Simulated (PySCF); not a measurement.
`CC[C@@H](C)[P@@](C)(=O)O` (C5H13O2P): gas-phase deprotonation enthalpies at several levels

Optimised structure (Å), atoms numbered from 1:
```
C     1.5348    1.8495   -0.1901
C     1.3345    0.5373    0.5557
C     0.6307   -0.5250   -0.2851
C     0.5839   -1.8630    0.4403
P    -1.0730    0.0065   -0.7751
C    -2.0578    0.2686    0.7482
O    -1.1713    1.0911   -1.7623
O    -1.7056   -1.3531   -1.3893
H     2.1503    1.6939   -1.0732
H     2.0289    2.5771    0.4505
H     0.5813    2.2568   -0.5121
H     2.3087    0.1442    0.8632
H     0.7549    0.7169    1.4649
H     1.1617   -0.6412   -1.2378
H    -0.0016   -2.5847   -0.1229
H     1.5908   -2.2565    0.5696
H     0.1364   -1.7481    1.4250
H    -2.0776   -0.6226    1.3653
H    -3.0676    0.5183    0.4314
H    -1.6492    1.1056    1.3055
H    -2.0110   -1.1376   -2.2725
```

All levels share the GFN2-xTB structures and the GFN2-xTB thermal terms; only the single-point energies (PySCF) change. Values are gas-phase deprotonation enthalpies (298 K, kJ/mol).

| level | O8 | C6 | time |
| --- | --- | --- | --- |
| BLYP-D3(BJ)/pcseg-1 (grid 4) | 1419 | 1584 | 2.4 min |
| M06-2X/ma-def2-SVP | 1420 | 1569 | – |
| B97-2/pcseg-1 (grid 1) | 1433 | 1604 | 28 s |
| HF/ma-def2-SVP (grid 2, damp 0.5) | 1449 | 1626 | 19 s |

Times are wall times for all single points of a level on 1 thread of Arm Neoverse V1, a shared host; the dash marks the run that also made the structures. BLYP ran on a slower path of this set-up, which computes the density-fitting integrals anew in every SCF cycle while the other levels store them. So the times needn't show the usual order of cost, and those levels read slower than they are.

Hartree-Fock leaves out electron correlation, so its deprotonation energies can be off by tens of kJ/mol.

The widest spread is that of C6: 57 kJ/mol, from 1569 to 1626.

Note: ma-def2-SVP is a small basis, whose errors can reach tens of kJ/mol; C1, C2, C3, C4 are not listed: the run failed or kept an imaginary mode, or the ion rearranged or equalled another.

Bases without diffuse functions serve anions poorly.
